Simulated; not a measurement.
C₂H₄BIn (`B[C]1=[CH][InH]1`). Total charge 0; spin multiplicity 1. In: def2 effective core potential.

```xyz
8

B    -0.697    0.818    0.257
C    -0.108   -0.626    0.237
C     0.514   -1.668    0.089
In    1.674    0.373   -1.229
H    -1.766    0.883   -0.300
H    -0.646    1.316    1.355
H     0.949   -2.641    0.049
H     0.081    1.543   -0.459
```

Task: List the harmonic frequencies (cm⁻¹, unscaled) at PBE0-D4/def2-TZVP. (Best estimate.)

Result: Computed: 135, 162, 247, 315, 439, 621, 707, 806, 830, 874, 1042, 1142, 1241, 2002, 2070, 2493, 2553, 3446.

Task: Is this a minimum?

Result: Yes, all 18 modes are real.

Task: Give the ideal-gas thermochemistry at 298.15 K and 1 bar (rigid rotor, harmonic oscillator; point group Cs, symmetry number 1).

Result: Zero-point energy 126.4 kJ/mol; H(298) − E = 144.1 kJ/mol; entropy 326.3 J/(mol·K), of which translation 171.6, rotation 109.8, vibration 44.9; G(298) − E = 46.8 kJ/mol.

Task: And at 400, 500, 600, 800 and 1000 K?

Result: 
```json
{"T (K)": "400", "H − E (kJ/mol)": "153.8", "S (J/mol/K)": "354.2", "G − E (kJ/mol)": "12.1"}
{"T (K)": "500", "H − E (kJ/mol)": "164.7", "S (J/mol/K)": "378.4", "G − E (kJ/mol)": "-24.5"}
{"T (K)": "600", "H − E (kJ/mol)": "176.6", "S (J/mol/K)": "400.0", "G − E (kJ/mol)": "-63.4"}
{"T (K)": "800", "H − E (kJ/mol)": "202.7", "S (J/mol/K)": "437.6", "G − E (kJ/mol)": "-147.3"}
{"T (K)": "1000", "H − E (kJ/mol)": "231.3", "S (J/mol/K)": "469.4", "G − E (kJ/mol)": "-238.1"}
```

Task: Rotational constants (cm⁻¹)?

Result: 0.2718, 0.09675, 0.07265.

Wall-clock times of runs on this molecule (8 atoms): PBE0-D4/def2-TZVP relaxation, 45 s; PBE0-D4/def2-TZVP vibrational analysis, 2.8 min. They ran on 2 threads of Arm Neoverse V1. The hosts were shared, so the times are rough. The program was a development build.
